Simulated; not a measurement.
Species: the francium ion Fr+. Configuration: [Hg] 6p(up 3, down 2) 7s1 (not the ground configuration). All-electron calculation, scalar-relativistic Kohn-Sham, PBE, spin-polarised, spherical densities, finite nucleus; open shells are filled with parallel spins first (spin-orbit coupling, left out, can overturn this in heavy ions); Fermi nuclear charge, rms radius 5.6951 fm. Program: a radial shooting solver on a logarithmic mesh with Libxc functionals.

Normalised radial functions P(r) = r R(r), r in bohr:

r         6s down
0.001286   0.0593
0.002078   0.0787
0.003358   0.0984
0.005428   0.1101
0.008771   0.0970
0.01418    0.0371
0.02291   -0.0741
0.03702   -0.1653
0.05983   -0.0742
0.09746    0.1936
0.1575     0.1124
0.2545    -0.3182
0.4114     0.0688
0.6648     0.4604
1.074     -0.4653
1.736     -0.8818
2.806     -0.3375
4.535     -0.0329
7.328     -0.0005
11.84     0.0000

6s down: eigenvalue -37.011 eV, 5 radial nodes at r = 0.0170, 0.0690, 0.177, 0.394, 0.880 bohr, <r> = 1.74 bohr, 90 % of the charge inside 2.48 bohr.

Time and hardware: the run behind this took 0.41 s on one thread (processor not recorded).
